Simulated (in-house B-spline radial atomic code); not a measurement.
Radial electron density of Bk III (Bk2+), [Kr] (4d3/2)4 (4d5/2)5 4f14 5s2 5p6 5d10 5f9 6s2 6p6 7s1. Computed with an all-electron radial atomic-structure program (B-spline basis): Dirac-Hartree-Fock, average of the jj configuration, Fermi nucleus of rms radius 5.81532 fm.

Columns: r (bohr), 4πr²n(r) (electrons per bohr), bar.

```
 0.00026    4.894 #
0.000329    6.898 ##
0.000415    9.582 ##
0.000524    13.21 ###
0.000661    18.03 ####
0.000834    24.38 ######
 0.00105    32.53 ########
 0.00133    43.18 ##########
 0.00168    56.27 #############
 0.00212     71.9 #################
 0.00267    89.63 #####################
 0.00338    109.1 ##########################
 0.00426    127.8 ##############################
 0.00538    143.6 ##################################
 0.00679    153.3 ####################################
 0.00857    154.9 ####################################
  0.0108    148.7 ###################################
  0.0137      139 #################################
  0.0172      135 ################################
  0.0218    144.6 ##################################
  0.0275    166.7 #######################################
  0.0347    187.1 ############################################
  0.0438    186.7 ############################################
  0.0553    165.9 #######################################
  0.0698    153.5 ####################################
  0.0881    170.6 ########################################
   0.111    186.8 ############################################
    0.14    160.9 ######################################
   0.177      123 #############################
   0.224    127.2 ##############################
   0.282    134.8 ################################
   0.357    96.34 #######################
    0.45    56.07 #############
   0.568    47.63 ###########
   0.717    43.26 ##########
   0.906    30.22 #######
    1.14    19.61 #####
    1.44    12.45 ###
    1.82    6.491 ##
     2.3    2.589 #
     2.9   0.9678 
    3.66   0.4204 
    4.63   0.1557 
    5.84  0.03367 
    7.37 0.003325 
    9.31 0.0001208 
    11.7 1.428e-06
```

On this grid the curve has 4 maxima, near 0.00857, 0.0347, 0.111, 0.282 bohr.

The 4d3/2 radial function P(r) = rR(r), positive near the nucleus, with its small component Q(r) (sign convention: Q ≈ (P' + κP/r)/2c):

```tsv
r (bohr)	P	Q
0.00338	0.003123	0.008262
0.00538	0.009085	0.01825
0.00857	0.02683	0.03854
0.0137	0.07861	0.07599
0.0218	0.2145	0.1321
0.0347	0.5157	0.1888
0.0553	0.9835	0.1895
0.0881	1.192	0.07714
0.14	0.2616	-0.07715
0.224	-1.534	-0.09908
0.357	-1.821	-0.01888
0.568	-0.6348	0.006606
0.906	-0.0566	0.001108
```

Time and hardware: the run behind this took 2 s of wall time on one thread (processor not recorded).
